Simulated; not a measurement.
One start relaxed at several levels (unnamed code in def2-TZVP with def2 ECPs; correlated levels with the program's default frozen cores; PBE unrestricted, r2SCAN unrestricted, B3LYP (VWN5) unrestricted, PBE0 unrestricted, CCSD(T) unrestricted): [CdCl]+, multiplicity 1.

```xyz
2

Cd    -0.6509    -0.6440    -0.6194
Cl     0.6509     0.6440     0.6194
```
Charge +1, spin multiplicity 1.

CCSD(T) started from a stationary point reached with PBE0/def2-TZVP with def2 ECPs. Bonds are judged by distance (1.2 times the sum of covalent radii, 1.32 for bridging hydrogen, 1.5 where pieces are held stiffly; atoms across a flat four-ring of two O, N, S or halogen bridges, and doubly bridged s-block atoms, are not joined).

```tsv
level	first stationary point	lowering from it (kcal/mol)	final structure	point group	Cd–Cl bonds (Å)	lowest mode (cm⁻¹)	rough cost (core-s, shared machine)
PBE	minimum	0.0	same bonds	C∞v	2.260	368	20
r2SCAN	minimum	0.0	same bonds	C∞v	2.241	388	20
B3LYP (VWN5)	minimum	0.0	same bonds	C∞v	2.267	371	10
PBE0	minimum	0.0	same bonds	C∞v	2.242	391	10
CCSD(T)	minimum	0.0	same bonds	C∞v	2.245	388	600 (from a pre-relaxed start)
```

No other multiplicity that converged ends lower. Spin–orbit coupling is left out, which matters for heavy atoms.
PBE, r2SCAN, B3LYP (VWN5), PBE0: At the end point <S²> = 0.00.
CCSD(T): At the end point <S²> of the reference = 0.00.
CCSD(T): Frozen orbitals beyond the core potentials: 5.
